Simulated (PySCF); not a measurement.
Species: C3H9BO.
Bonds: B1–C2, C2–C3, C3–O4, O4–C5. Hydrogens: H6, H7 on B1; H8, H9 on C2; H10, H11 on C3; H12, H13, H14 on C5.

Level of theory: PBE0-D3(BJ)/def2-SVP geometry optimisation, gas phase in PySCF 2.14.0.

Task: List the bond lengths, angles and torsions at this level.

Result: 
```
          bond  length (pm)   order
         B1–C2        155.4  single
         C2–C3        151.1  single
         C3–O4        139.8  single
         O4–C5        139.1  single
  B1–H6, B1–H7        121.2  single
  C2–H8, C2–H9        110.9  single
C3–H10, C3–H11        111.1  single
        C5–H12        109.9  single
C5–H13, C5–H14        110.9  single
```

Bonds in one row agree within 1 pm and their mean is given. Orders are formal, as drawn. A selection of angles:
```
     angle  degrees
  C2–B1–H6    122.3
  C2–B1–H7    119.5
  H6–B1–H7    118.2
  B1–C2–C3    118.0
  B1–C2–H8    107.8
  C3–C2–H8    110.1
  H8–C2–H9    102.6
  C2–C3–O4    109.6
 C2–C3–H10    110.1
 O4–C3–H10    110.4
H10–C3–H11    106.0
  C3–O4–C5    113.5
 O4–C5–H12    108.1
 O4–C5–H13    112.1
H12–C5–H13    108.4
```

Dihedral angles: B1–C2–C3–O4 179° (antiperiplanar); C2–C3–O4–C5 180° (antiperiplanar).

The 5 heavy atoms lie in one plane (0.004 Å rms). O4 (ether oxygen) is bent (angle 113.5°). Of the pairs four or more bonds apart, H10···H14 is among the closest relative to their van der Waals radii: 2.43 Å, 101 % of the sum of Bondi's values. B1 (three-coordinate boron) is planar (angles 122.3°, 119.5° and 118.2°, sum 360.0°, 0.00 Å off the plane of its three neighbours).

Point group: Cs (tolerance 0.08 Å). Not checked by PBE0-D3(BJ)/def2-SVP frequencies. The numbers are those of one conformer (H–B1–C2–C3 0° and 180°, B1–C2–C3–O4 179°, C2–C3–O4–C5 180°).

The PBE0-D3(BJ)/def2-SVP geometry optimisation behind this (14 atoms in its input) took 23 s of wall time on one thread of Arm Neoverse V2, with a peak memory of 0.51 GiB. The host was shared with other jobs, which can slow a run.
